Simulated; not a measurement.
Reaction (redistribution): `B[SiH](F)[SeH]` + `C[SiH](N)S` → `N[SiH](F)[SeH]` + `B[SiH](C)S`

Calculated with an electronic-structure code (gas phase, PBE0-D4/def2-TZVP geometries, no zero-point term in ΔE). CCSD(T)/CBS adds triple-zeta CCSD(T) − MP2 to the extrapolated MP2 energy (def2 sets, frozen cores). For Se outer-core shells are correlated without core-valence functions, which leaves a few kJ/mol of doubt a bond. Scalar relativity is left out up to krypton. Each species was taken in one conformer, which may not be the lowest. Close contacts that the SMILES don't draw, and that count in the energies: Se···B 2.25 Å in `B[SiH](F)[SeH]`.

```
         species  CCSD(T)/CBS(def2) energy (Eh)
`B[SiH](F)[SeH]`                    -2816.83318
    `C[SiH](N)S`                     -783.89968
`N[SiH](F)[SeH]`                    -2846.81643
    `B[SiH](C)S`                     -753.91453
```

Task: Work out ΔE.

Result: ΔE = (-2846.81643) + (-753.91453) − (-2816.83318) − (-783.89968) = 0.00190 Eh = +5.0 kJ/mol.

Largest T1 diagnostic among the species: 0.011.

In def2-TZVPP, CCSD(T) changes the Hartree–Fock value by +55.7 kJ/mol (the triples alone add +9.2 kJ/mol) and MP2 changes it by +63.0 kJ/mol. From PBE to PBE0 (25 % exact exchange), in def2-TZVPP and without D4, ΔE moves by −12.3 kJ/mol.

Wall-clock times of runs on species here (8 to 11 atoms): PBE0-D4/def2-TZVPP single point (4 runs), 2.1 to 8.5 s each; PBE0-D4/def2-TZVP vibrational analysis (2 runs), 99 s to 5.8 min each. They ran on 2 to 4 threads of various Arm Neoverse processors (where recorded). Some hosts were shared, so the times are rough. The program was a development build.
